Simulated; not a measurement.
cis-MoO2(S2COMe)2 (C4H6MoO4S4) was relaxed with PBE-D4 (def2-SVP) in these states: charge +1 doublet, neutral singlet. The geometries follow in no particular order.

In the def2 sets Mo takes a core potential; there is no spin–orbit coupling.

A:

Cartesian coordinates in Å:
```
Mo -1.5929 -1.3017 0.4887
O -2.1348 -2.8365 -0.0063
O -2.8400 -0.5684 1.3908
S 0.5103 -1.4130 -1.2430
C -0.4271 -0.3181 -2.1172
O 0.0031 0.1166 -3.2939
C -0.8072 1.0293 -4.0510
S -1.9334 0.2327 -1.4392
H -0.2610 1.2035 -4.9945
H -1.8024 0.5851 -4.2582
H -0.9374 1.9837 -3.5010
S 0.0440 -2.1973 2.1030
C 0.7079 -0.6048 2.3173
O 1.6792 -0.5263 3.2171
C 2.2977 0.7490 3.4486
S 0.1220 0.6823 1.4001
H 3.0661 0.5718 4.2213
H 2.7602 1.1290 2.5147
H 1.5457 1.4829 3.8031
```

B:

```xyz
19

Mo    1.1122    1.4944   -0.9411
O     1.6814    3.0206   -0.4991
O     1.2398    1.3412   -2.6201
S    -0.0284    0.7348    1.4618
C    -1.4517    1.3858    0.7096
O    -2.5006    1.5491    1.4588
C    -3.7083    2.1594    0.9218
S    -1.3837    1.7602   -0.9646
H    -4.3829    2.2796    1.7860
H    -3.4590    3.1409    0.4705
H    -4.1529    1.4825    0.1652
S     3.0307    0.2039   -0.0334
C     2.1751   -1.2780   -0.2246
O     2.8615   -2.3781   -0.1378
C     2.2269   -3.6823   -0.2439
S     0.4644   -1.2237   -0.5058
H     3.0171   -4.4081    0.0116
H     1.3808   -3.7468    0.4685
H     1.8775   -3.8353   -1.2835
```

Judge from the bond lengths which geometry belongs to which state (an estimate).

A is the neutral singlet (Mo1–S16 2.776 Å, S4–C5 1.686 Å, C13–S16 1.686 Å); B is the charge +1 doublet (Mo1–S16 2.828 Å, S4–C5 1.736 Å, C13–S16 1.734 Å).

The restricted singlet is unstable towards broken spin symmetry in Hartree–Fock (as tested in another run); at PBE-D4/def2-SVP this wasn't settled. The name describes the singlet; other states may take another shape.

Cost: of two timed runs behind this (PBE-D4/def2-SVP relaxation; inputs of 19 atoms), the shorter took 40 s of wall time and the longer 48 s, on one NVIDIA H100 GPU, with 2 threads of AMD EPYC 7R13. Launch command: `dft run in.yaml --threads 2 --pin off --events-out ev --progress --plain --max-ram 32768MiB --backend cuda --devices 0, --max-vram 18GiB`. The hosts and some GPUs were shared, and the program was a development build.
